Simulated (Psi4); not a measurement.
osmium atom (Os), quintet (core potentials on Os).

Input for Psi4:
```
memory 2 GB

molecule {
0 5
Os    0.00000000    0.00000000    0.00000000
}

set {
  basis def2-sv(p)
  reference uks
}

energy('b3lyp')
print_variables()
```

### Question
Give the total energy at the level B3LYP/def2-SV(P) in Psi4 1.11.

### Answer
-90.5891 Eh

### Question
Predict the <S^2> from B3LYP/def2-SV(P).

### Answer
6.008

These values belong to the state on which the SCF converged, which isn't shown to be the lowest.
